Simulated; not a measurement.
Input (CCSDT/def2-SVP):

Input:
```yaml
crystal:
  periodic: [false, false, false]
  atoms:
    - {symbol: Nb, position_ang: [-0.00000000, -0.00000000, -0.33977261]}
    - {symbol: F, position_ang: [0.00000000, 0.00000000, 1.54785298]}
basis:
  gaussian:
    orbitals: def2-SVP
magnetization: {spin_polarized: true, initial_magnetization: 4}
correlation: {method: ccsdt, electrons: outside_noble_gas}
```

Output:

```
Functional definition: HF
integrals: 0.03 GiB planned
771 factors; integrals over basis functions are off by at most 2.0e-7 eV
mean field: 0.12 GiB planned
mean field evaluation 1: about -4235.7164 eV, gradient 1.7e1 eV
mean field evaluation 2: about -4235.8156 eV, gradient 1.7e1 eV
mean field evaluation 4: about -4237.6153 eV, gradient 3.9e0 eV
mean field evaluation 8: about -4237.8924 eV, gradient 9.1e-1 eV
mean field evaluation 16: about -4237.9278 eV, gradient 2.8e-6 eV
mean field evaluation 32: about -4237.9277 eV, gradient 3.0e-2 eV
mean field evaluation 64: about -4237.9278 eV, gradient 8.3e-6 eV
mean field evaluation 96: about -4237.6269 eV, gradient 2.2e-6 eV
mean field evaluation 128: about -4235.4251 eV, gradient 1.0e1 eV
mean field evaluation 160: about -4237.9214 eV, gradient 8.2e-1 eV
mean field evaluation 192: about -4237.3382 eV, gradient 1.5e-6 eV
mean field evaluation 224: about -4235.0964 eV, gradient 4.6e0 eV
mean field evaluation 256: about -4237.6268 eV, gradient 3.3e-2 eV
mean field evaluation 288: about -4237.6262 eV, gradient 1.1e-1 eV
mean field evaluation 320: about -4237.9278 eV, gradient 8.7e-4 eV
mean field evaluation 352: about -4236.4934 eV, gradient 1.2e-2 eV
mean field evaluation 384: about -4236.6405 eV, gradient 9.6e-1 eV
mean field evaluation 416: about -4235.9277 eV, gradient 4.1e-1 eV
mean field evaluation 448: about -4235.8095 eV, gradient 2.9e-1 eV
mean field evaluation 480: about -4235.1258 eV, gradient 1.8e-2 eV
mean field evaluation 512: about -4235.1258 eV, gradient 6.5e-4 eV
mean field evaluation 544: about -4234.5924 eV, gradient 1.5e-1 eV
mean field evaluation 576: about -4234.7182 eV, gradient 8.7e-2 eV
mean field evaluation 608: about -4234.2139 eV, gradient 1.9e-1 eV
mean field evaluation 640: about -4234.5914 eV, gradient 1.0e0 eV
mean field evaluation 672: about -4234.0055 eV, gradient 1.7e1 eV
mean field evaluation 704: about -4237.9278 eV, gradient 1.1e-3 eV
mean field evaluation 736: about -4237.6269 eV, gradient 4.9e-3 eV
mean field evaluation 768: about -4236.6420 eV, gradient 2.5e-3 eV
mean field evaluation 800: about -4236.4934 eV, gradient 5.1e-3 eV
mean field evaluation 832: about -4234.8351 eV, gradient 3.7e0 eV
mean field evaluation 864: about -4235.8512 eV, gradient 4.2e-1 eV
mean field evaluation 896: about -4235.1258 eV, gradient 6.5e-4 eV
mean field evaluation 928: about -4234.8540 eV, gradient 3.9e-2 eV
mean field evaluation 960: about -4234.2211 eV, gradient 5.5e-2 eV
mean field evaluation 992: about -4234.2291 eV, gradient 1.4e0 eV
mean field evaluation 1024: about -4234.5953 eV, gradient 2.5e-2 eV
mean field evaluation 1056: about -4234.2325 eV, gradient 1.1e1 eV
mean field evaluation 1088: about -4233.1239 eV, gradient 1.0e1 eV
mean field -4237.92781551 eV, -155.7409746493 hartree, gradient 1.9e-6 eV, S^2 6.006755; 27 other end points of the search recorded, 0 dependent functions left out
determinant -4237.92781551 eV, -155.7409746493 hartree, with singles and doubles -4244.68924192 eV, -155.9894524870 hartree
determinant -4237.62691998 eV, -155.7299169427 hartree, with singles and doubles -4244.25844662 eV, -155.9736210516 hartree
determinant -4237.33823760 eV, -155.7193080606 hartree, with singles and doubles -4244.00526520 eV, -155.9643168059 hartree
determinant -4236.64203462 eV, -155.6937230732 hartree, with singles and doubles -4243.41201465 eV, -155.9425152506 hartree
determinant -4236.49340532 eV, -155.6882610473 hartree, with singles and doubles -4243.13329806 eV, -155.9322726045 hartree
determinant -4236.39212466 eV, -155.6845390514 hartree, with singles and doubles -4243.04054449 eV, -155.9288639738 hartree
determinant -4235.78012348 eV, -155.6620484231 hartree, with singles and doubles -4242.55036146 eV, -155.9108500798 hartree
determinant -4235.12579596 eV, -155.6380023303 hartree, with singles and doubles -4241.82974795 eV, -155.8843680219 hartree
determinant -4234.85395135 eV, -155.6280122249 hartree, with singles and doubles -4241.52849336 eV, -155.8732971196 hartree
determinant -4234.71824376 eV, -155.6230250631 hartree, with singles and doubles -4241.65440517 eV, -155.8779242932 hartree
determinant -4234.67024878 eV, -155.6212612802 hartree, with singles and doubles -4241.32096567 eV, -155.8656706179 hartree
determinant -4234.59530215 eV, -155.6185070422 hartree, with singles and doubles -4241.30189746 eV, -155.8649698740 hartree
determinant -4237.92781551 eV, -155.7409746493 hartree, with singles and doubles -4244.70190205 eV, -155.9899177380 hartree
determinant -4237.62691998 eV, -155.7299169427 hartree, with singles and doubles -4244.26245327 eV, -155.9737682933 hartree
5 core orbitals not correlated
reference -4237.92781551 eV, -155.7409746493 hartree; 8, 4 occupied and 32, 36 virtual orbitals, 771 factors
second order -6.57516309 eV of doubles, -0.00000000 eV of singles
coupled cluster: 0.24 GiB planned
cycle   1  -6.46832523 eV  change    1.1e-1 eV  update   1.1e-1
cycle   2  -6.73335807 eV  change   -2.7e-1 eV  update   7.6e-2
cycle   3  -6.90510355 eV  change   -1.7e-1 eV  update   3.1e-2
cycle   4  -6.94152871 eV  change   -3.6e-2 eV  update   1.8e-2
cycle   5  -6.92757077 eV  change    1.4e-2 eV  update   1.1e-2
cycle   6  -6.92852204 eV  change   -9.5e-4 eV  update   7.9e-3
cycle   7  -6.94357360 eV  change   -1.5e-2 eV  update   6.3e-3
cycle   8  -6.94674618 eV  change   -3.2e-3 eV  update   4.3e-3
cycle   9  -6.94529510 eV  change    1.5e-3 eV  update   3.2e-3
cycle  10  -6.94924443 eV  change   -3.9e-3 eV  update   2.3e-3
cycle  11  -6.94941285 eV  change   -1.7e-4 eV  update   1.6e-3
cycle  12  -6.94937616 eV  change    3.7e-5 eV  update   1.2e-3
cycle  13  -6.95018171 eV  change   -8.1e-4 eV  update   5.3e-4
cycle  14  -6.95063886 eV  change   -4.6e-4 eV  update   3.8e-4
cycle  15  -6.95054613 eV  change    9.3e-5 eV  update   2.5e-4
cycle  16  -6.95055128 eV  change   -5.2e-6 eV  update   1.6e-4
cycle  17  -6.95060312 eV  change   -5.2e-5 eV  update   1.2e-4
cycle  18  -6.95058133 eV  change    2.2e-5 eV  update   7.0e-5
cycle  19  -6.95058129 eV  change    4.5e-8 eV  update   4.8e-5
cycle  20  -6.95061139 eV  change   -3.0e-5 eV  update   3.0e-5
cycle  21  -6.95061581 eV  change   -4.4e-6 eV  update   2.1e-5
cycle  22  -6.95061462 eV  change    1.2e-6 eV  update   1.7e-5
cycle  23  -6.95061466 eV  change   -3.8e-8 eV  update   1.3e-5
cycle  24  -6.95060736 eV  change    7.3e-6 eV  update   9.4e-6
cycle  25  -6.95060060 eV  change    6.8e-6 eV  update   6.9e-6
cycle  26  -6.95059471 eV  change    5.9e-6 eV  update   5.2e-6
cycle  27  -6.95059218 eV  change    2.5e-6 eV  update   3.5e-6
cycle  28  -6.95058986 eV  change    2.3e-6 eV  update   2.2e-6
cycle  29  -6.95058913 eV  change    7.3e-7 eV  update   1.5e-6
cycle  30  -6.95058876 eV  change    3.7e-7 eV  update   8.4e-7
Total energy: -4244.87840427 eV, -155.9964040749 hartree
```

The spin state was set by rule; other spins were not relaxed.
